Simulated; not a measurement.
Reactions of FGeH₈N₃Si, SMILES `[NH2][GeH2][NH][SiH](N)F`.

Program: an electronic-structure code. Geometries: PBE0-D4/def2-TZVP. ΔE: electronic, gas phase. CBS: MP2 limit from def2 TZ/QZ plus the TZ coupled-cluster correction, frozen cores. This one scheme is used for every species, atoms too. Functionals use def2-TZVPP. Open shells (•) are unrestricted, without spin–orbit coupling. Spin–orbit coupling would lower the free atoms: a little for F, Si; clearly for Ge. Bonds to Ge are less sure, by a few kJ/mol each and by 10 to 20 or more in all where they break to atoms, as the def2 sets lack core-valence functions. Scalar relativity is left out up to krypton. Each species was taken in one conformer, which may not be the lowest.

```json
{"reaction": "`[NH2][GeH2][NH][SiH](N)F` + CH₃SH → `CS[SiH](N)F` + `[NH2][GeH2][NH2]`", "r2SCAN-D4 (kcal/mol)": "4.9", "CCSD(T)/CBS(def2) (kcal/mol)": "6.2"}
{"reaction": "`[NH2][GeH2][NH][SiH](N)F` → `[NH2][GeH]` + `N[SiH](N)F`", "r2SCAN-D4 (kcal/mol)": "27.3", "CCSD(T)/CBS(def2) (kcal/mol)": "26.7"}
{"reaction": "`[NH2][GeH2][NH][SiH](N)F` + CH₃NH₂ → `CN[SiH](N)F` + `[NH2][GeH2][NH2]`", "r2SCAN-D4 (kcal/mol)": "3.8", "CCSD(T)/CBS(def2) (kcal/mol)": "4.2"}
{"reaction": "`[NH2][GeH2][NH][SiH](N)F` + `N[SiH2]S` → `N[SiH2][S][GeH2][NH2]` + `N[SiH](N)F`", "r2SCAN-D4 (kcal/mol)": "-10.9", "CCSD(T)/CBS(def2) (kcal/mol)": "-9.2"}
{"reaction": "`[NH2][GeH2][NH][SiH](N)F` → F• + Ge• + 8 H• + 3 N• + Si•", "r2SCAN-D4 (kcal/mol)": "1149.2", "CCSD(T)/CBS(def2) (kcal/mol)": "1161.6"}
{"reaction": "`[NH2][GeH2][NH][SiH](N)F` → `[NH2][GeH2][NH2]` + `N[Si]F`", "r2SCAN-D4 (kcal/mol)": "56.3", "CCSD(T)/CBS(def2) (kcal/mol)": "54.4"}
```

Largest T1 diagnostic: 0.015, for `[NH2][GeH]`.

Wall times of runs on species here (5 to 14 atoms): PBE0-D4/def2-TZVPP single point (11 runs), 0.35 to 3.6 s each on 2 to 4 threads, plus one NVIDIA H100 GPU for 2 of the runs; PBE0-D4/def2-TZVP vibrational analysis (8 runs), 7.5 s to 1.8 min each on 2 to 4 threads. They ran on various AMD EPYC, Arm Neoverse and Intel Xeon processors (where recorded). Some hosts and some GPUs were shared, and the program was a development build.
